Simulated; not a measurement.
Ba3+, configuration [Kr] 4d10 5s2 5p5. All-electron calculation, scalar-relativistic Kohn-Sham, PBE, spin-polarised, spherical densities, finite nucleus; open shells are filled with parallel spins first (spin-orbit coupling, left out, can overturn this in heavy ions); Fermi nuclear charge, rms radius 4.8378 fm. Program: a radial shooting solver on a logarithmic mesh with Libxc functionals.

Normalised radial functions P(r) = r R(r), r in bohr:

r         4d down  5p down
0.00208    0.0000   0.0022
0.00273    0.0001   0.0035
0.003612   0.0002   0.0057
0.004779   0.0003   0.0092
0.006323   0.0007   0.0149
0.008367   0.0016   0.0237
0.01107    0.0034   0.0372
0.01465    0.0072   0.0570
0.01923    0.0146   0.0837
0.02544    0.0298   0.1190
0.03366    0.0587   0.1585
0.04453    0.1109   0.1920
0.05892    0.1980   0.2001
0.07796    0.3278   0.1567
0.1032     0.4914   0.0432
0.1354     0.6393  -0.1192
0.1792     0.6891  -0.2663
0.237      0.5186  -0.2743
0.3136     0.0690  -0.0683
0.415     -0.5558   0.2604
0.5491    -1.0825   0.4488
0.7265    -1.2368   0.2665
0.9536    -0.9988  -0.2109
1.262     -0.5800  -0.6926
1.669     -0.2384  -0.8646
2.209     -0.0648  -0.6800
2.923     -0.0104  -0.3540
3.867     -0.0009  -0.1174
5.117     0.0000  -0.0219

4d down: eigenvalue -115.17 eV, 1 radial node at r = 0.324 bohr, <r> = 0.798 bohr, 90 % of the charge inside 1.20 bohr. 5p down: eigenvalue -41.690 eV, 3 radial nodes at r = 0.112, 0.333, 0.855 bohr, <r> = 1.83 bohr, 90 % of the charge inside 2.65 bohr.

Run time: the run behind this took 0.23 s of wall time on one thread (processor not recorded).
